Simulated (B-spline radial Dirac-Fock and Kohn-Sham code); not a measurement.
Level of theory: multi-electron Dirac-Fock with separately optimised hole states, Breit and Lamb-shift corrections added in first order; a radial B-spline solver. Free atoms and ions in their tabulated ground configurations, energies from the vacuum level.

Problem. Order these levels by binding energy, lowest first.
A. Pd 4d3/2
B. Pd 4d5/2
C. Pa 5f
D. Ru 5s
E. Lv 7p
F. Sg 7s

Solution. C (4.83 eV), D (5.93 eV), B (6.28 eV), A (6.70 eV), F (8.15 eV), E (8.76 eV).

Values without a named source are computed, but for edge energies of neutral atoms, which are taken from tables.
